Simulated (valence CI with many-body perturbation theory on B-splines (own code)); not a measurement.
Bh²⁺: electric-dipole lines

Computed by relativistic CI+MBPT: five valence electrons over a frozen Dirac-Fock core [Rn] 5f14, a basis of 7 s, 7 p, 8 d, 6 f, 4 g, 1 h functions for each j, with the one-electron correlation potential Σ1 (screened to all orders), the two-electron term Σ2, the three-electron term Σ3, Breit, model QED; selected single and double excitations, second order for the rest, scaled by the run's own slope (own B-spline code, finite nucleus).

No measured spectrum was set against this ion. As an estimate, terms of the open shell hold to 2 to 4 % of their energy, and close levels can change places; different configurations can be misplaced against each other by 1,000 to 8,000 cm⁻¹. Among the levels kept, up to 2400 cm⁻¹ of a level comes from second order outside the variational space, and about a tenth of that is noise between levels of different J, which matters for small intervals.

Lines 201 to 250 of 589 in falling wavelength, among levels below 11.649 eV, chosen from the strongest by gf and those to the six lowest levels. Wavelengths and rates use the calculated energies, so an error of 2000 cm⁻¹ moves a line at 174.7 nm by 3.5 % and its rate by three times that or more. Electric multipoles are in the length gauge, E1 and E2 with the static RPA response of the core. Weak lines are less certain than strong ones. Lines between different terms over intervals too small for the method are left out, as are lines whose strength nearly cancels. Where a level lies close to another of its J and parity, the split of strength between their lines is uncertain. The highest levels of a list are the least certain.

Levels are named by their leading jj configuration (3d3/2^4 stands for four electrons in 3d with j = 3/2), which in mixed levels can hold well under half, so a name can repeat and another be missing. Letters in brackets count levels of one name in rising energy.

| λ vac (nm) | Upper | Lower | A (s⁻¹) | S (a.u.) with core polarisation | S without |
| --- | --- | --- | --- | --- | --- |
| 174.7 | (6d3/2^4 7p3/2) J=3/2 | (6d3/2^3 6d5/2^2) J=5/2 [a] | 2.38e+07 | 2.50e-01 | 2.81e-01 |
| 174.5 | (6d3/2 6d5/2^2 7s 7p1/2) J=7/2 [d] | (6d3/2^2 6d5/2^2 7s) J=7/2 [b] | 1.74e+07 | 3.65e-01 | 4.80e-01 |
| 174.5 | (6d3/2^2 6d5/2^2 7p1/2) J=9/2 [d] | (6d3/2^2 6d5/2^2 7s) J=7/2 [b] | 3.10e+07 | 8.11e-01 | 1.03e+00 |
| 174.4 | (6d3/2 6d5/2^2 7s 7p1/2) J=7/2 [a] | (6d3/2^3 6d5/2 7s) J=5/2 [b] | 5.39e+07 | 1.13e+00 | 1.43e+00 |
| 174.1 | (6d3/2^3 7s 7p3/2) J=5/2 [a] | (6d3/2^2 6d5/2^2 7s) J=7/2 [a] | 1.87e+07 | 2.93e-01 | 3.53e-01 |
| 173.8 | (6d3/2 6d5/2^2 7s 7p1/2) J=11/2 | (6d3/2^2 6d5/2^2 7s) J=13/2 | 1.68e+07 | 5.24e-01 | 6.25e-01 |
| 173.7 | (6d3/2^3 6d5/2 7p1/2) J=7/2 | (6d3/2^4 6d5/2) J=5/2 | 6.25e+07 | 1.29e+00 | 1.63e+00 |
| 173.5 | (6d3/2^2 6d5/2 7s 7p1/2) J=3/2 [d] | (6d3/2^4 6d5/2) J=5/2 | 1.12e+07 | 1.16e-01 | 1.40e-01 |
| 173.4 | (6d3/2^2 6d5/2 7s 7p1/2) J=5/2 [c] | (6d3/2^3 6d5/2 7s) J=5/2 [a] | 3.25e+07 | 5.02e-01 | 6.47e-01 |
| 173.3 | (6d3/2^2 6d5/2 7s 7p1/2) J=3/2 [b] | (6d3/2^3 7s^2) J=3/2 | 1.72e+07 | 1.77e-01 | 2.18e-01 |
| 173.3 | (6d3/2 6d5/2 7s^2 7p1/2) J=5/2 | (6d3/2^3 6d5/2 7s) J=5/2 [b] | 1.61e+07 | 2.48e-01 | 3.08e-01 |
| 173.2 | (6d3/2^2 6d5/2 7s 7p1/2) J=7/2 [e] | (6d3/2^2 6d5/2^2 7s) J=9/2 [a] | 1.28e+07 | 2.62e-01 | 3.38e-01 |
| 173.1 | (6d3/2 6d5/2^2 7s 7p1/2) J=5/2 [e] | (6d3/2^2 6d5/2^2 7s) J=7/2 [c] | 2.79e+07 | 4.28e-01 | 5.55e-01 |
| 173.1 | (6d3/2^2 6d5/2 7s 7p1/2) J=3/2 [f] | (6d3/2^3 6d5/2^2) J=5/2 [a] | 9.61e+07 | 9.84e-01 | 1.27e+00 |
| 173.0 | (6d3/2^3 6d5/2 7p3/2) J=3/2 [a] | (6d3/2^2 6d5/2^2 7s) J=5/2 [a] | 2.53e+07 | 2.59e-01 | 3.35e-01 |
| 172.8 | (6d3/2 6d5/2^2 7s 7p1/2) J=7/2 [d] | (6d3/2^2 6d5/2^2 7s) J=5/2 [b] | 5.43e+07 | 1.11e+00 | 1.42e+00 |
| 172.8 | (6d3/2^2 6d5/2^2 7p1/2) J=11/2 [c] | (6d3/2^2 6d5/2^2 7s) J=13/2 | 1.17e+08 | 3.56e+00 | 4.74e+00 |
| 172.3 | (6d3/2 6d5/2^2 7s 7p1/2) J=5/2 [d] | (6d3/2^2 6d5/2^2 7s) J=7/2 [b] | 5.13e+07 | 7.77e-01 | 9.73e-01 |
| 172.2 | (6d3/2^2 6d5/2 7s 7p3/2) J=1/2 | (6d3/2^2 6d5/2 7s^2) J=1/2 | 6.06e+07 | 3.05e-01 | 3.86e-01 |
| 172.1 | (6d3/2^2 6d5/2^2 7p1/2) J=3/2 [b] | (6d3/2^2 6d5/2 7s^2) J=3/2 | 6.71e+07 | 6.74e-01 | 8.65e-01 |
| 171.6 | (6d3/2 6d5/2^2 7s 7p1/2) J=7/2 [b] | (6d3/2^2 6d5/2^2 7s) J=9/2 [a] | 1.71e+07 | 3.41e-01 | 4.49e-01 |
| 171.6 | (6d3/2^2 6d5/2 7s 7p1/2) J=9/2 [c] | (6d3/2^3 6d5/2 7s) J=7/2 [a] | 6.81e+06 | 1.70e-01 | 2.15e-01 |
| 171.5 | (6d3/2 6d5/2^2 7s 7p1/2) J=7/2 [e] | (6d3/2^2 6d5/2^2 7s) J=7/2 [b] | 2.47e+07 | 4.91e-01 | 6.08e-01 |
| 171.4 | (6d3/2^2 6d5/2^2 7p1/2) J=9/2 [d] | (6d3/2^2 6d5/2^2 7s) J=9/2 [b] | 5.98e+07 | 1.49e+00 | 1.92e+00 |
| 171.1 | (6d3/2^2 6d5/2^2 7p1/2) J=7/2 [a] | (6d3/2^3 6d5/2 7s) J=9/2 | 3.92e+07 | 7.75e-01 | 1.03e+00 |
| 170.6 | (6d3/2^2 6d5/2 7s 7p1/2) J=5/2 [e] | (6d3/2^3 6d5/2 7s) J=3/2 [b] | 5.06e+07 | 7.44e-01 | 9.54e-01 |
| 170.5 | (6d3/2^2 6d5/2^2 7p1/2) J=3/2 [a] | (6d3/2^3 6d5/2 7s) J=5/2 [a] | 8.90e+07 | 8.71e-01 | 1.12e+00 |
| 170.5 | (6d3/2^3 7s 7p3/2) J=5/2 [b] | (6d3/2 6d5/2^2 7s^2) J=3/2 | 7.89e+07 | 1.16e+00 | 1.49e+00 |
| 170.5 | (6d3/2^3 6d5/2 7p1/2) J=5/2 | (6d3/2^4 6d5/2) J=5/2 | 1.51e+08 | 2.22e+00 | 2.82e+00 |
| 170.4 | (6d3/2^2 6d5/2^2 7p1/2) J=7/2 [c] | (6d3/2^3 6d5/2 7s) J=7/2 [b] | 1.92e+07 | 3.76e-01 | 4.84e-01 |
| 170.2 | (6d3/2^2 6d5/2 7s 7p1/2) J=7/2 [e] | (6d3/2^3 6d5/2^2) J=5/2 [a] | 9.68e+07 | 1.88e+00 | 2.40e+00 |
| 170.1 | (6d3/2^4 7p3/2) J=3/2 | (6d3/2^3 6d5/2 7s) J=1/2 | 8.09e+07 | 7.85e-01 | 9.63e-01 |
| 169.9 | (6d3/2^2 6d5/2 7s 7p1/2) J=1/2 [a] | (6d3/2^3 7s^2) J=3/2 | 7.01e+07 | 3.40e-01 | 4.40e-01 |
| 169.8 | (6d3/2 6d5/2^2 7s 7p1/2) J=5/2 [d] | (6d3/2^2 6d5/2^2 7s) J=5/2 [a] | 4.18e+07 | 6.07e-01 | 7.79e-01 |
| 169.7 | (6d3/2^2 6d5/2^2 7p1/2) J=9/2 [c] | (6d3/2^2 6d5/2^2 7s) J=7/2 [a] | 4.21e+07 | 1.02e+00 | 1.28e+00 |
| 169.5 | (6d3/2^2 6d5/2 7s 7p1/2) J=3/2 [b] | (6d3/2^3 6d5/2 7s) J=3/2 [a] | 2.07e+08 | 1.99e+00 | 2.55e+00 |
| 169.4 | (6d3/2^3 7s 7p3/2) J=7/2 | (6d3/2^2 6d5/2^2 7s) J=7/2 [a] | 2.71e+07 | 5.21e-01 | 6.55e-01 |
| 169.1 | (6d3/2^2 6d5/2 7s 7p1/2) J=7/2 [e] | (6d3/2^2 6d5/2 7s^2) J=9/2 | 4.67e+07 | 8.93e-01 | 1.16e+00 |
| 168.9 | (6d3/2^2 6d5/2^2 7p1/2) J=5/2 [a] | (6d3/2^3 6d5/2 7s) J=5/2 [a] | 1.53e+08 | 2.18e+00 | 2.76e+00 |
| 168.6 | (6d3/2^2 7s^2 7p3/2) J=5/2 | (6d3/2^2 6d5/2^2 7s) J=3/2 [a] | 4.98e+07 | 7.07e-01 | 8.90e-01 |
| 168.6 | (6d3/2^2 6d5/2 7s 7p1/2) J=3/2 [f] | (6d3/2^3 6d5/2 7s) J=1/2 | 2.85e+07 | 2.70e-01 | 3.58e-01 |
| 168.6 | (6d3/2 6d5/2^2 7s 7p1/2) J=9/2 [b] | (6d3/2^2 6d5/2^2 7s) J=7/2 [b] | 2.67e+07 | 6.32e-01 | 8.19e-01 |
| 168.6 | (6d3/2 6d5/2^2 7s 7p1/2) J=7/2 [e] | (6d3/2^2 6d5/2^2 7s) J=9/2 [b] | 1.46e+07 | 2.77e-01 | 3.64e-01 |
| 168.5 | (6d3/2^2 6d5/2^2 7p1/2) J=9/2 [b] | (6d3/2^3 6d5/2 7s) J=7/2 [b] | 5.20e+07 | 1.23e+00 | 1.58e+00 |
| 168.4 | (6d3/2^3 6d5/2 7p1/2) J=5/2 | (6d3/2^3 6d5/2 7s) J=7/2 [a] | 7.62e+07 | 1.08e+00 | 1.33e+00 |
| 168.3 | (6d3/2^2 6d5/2^2 7p1/2) J=5/2 [c] | (6d3/2^3 6d5/2^2) J=5/2 [a] | 1.13e+08 | 1.59e+00 | 2.11e+00 |
| 168.2 | (6d3/2^2 6d5/2 7s 7p3/2) J=3/2 [a] | (6d3/2^2 6d5/2 7s^2) J=1/2 | 2.49e+07 | 2.34e-01 | 2.94e-01 |
| 168.2 | (6d3/2^2 6d5/2^2 7p1/2) J=9/2 [c] | (6d3/2^2 6d5/2^2 7s) J=9/2 [a] | 1.25e+07 | 2.94e-01 | 3.84e-01 |
| 167.9 | (6d3/2^3 7s 7p3/2) J=7/2 | (6d3/2^2 6d5/2^2 7s) J=9/2 [a] | 7.07e+07 | 1.32e+00 | 1.61e+00 |
| 167.7 | (6d3/2^2 6d5/2^2 7p1/2) J=7/2 [d] | (6d3/2^2 6d5/2^3) J=5/2 [a] | 4.48e+07 | 8.35e-01 | 1.07e+00 |

Cost: the run behind this took 13 min of wall time on one thread of Intel Xeon at 2.3 GHz. The host was shared, so the time is rough.
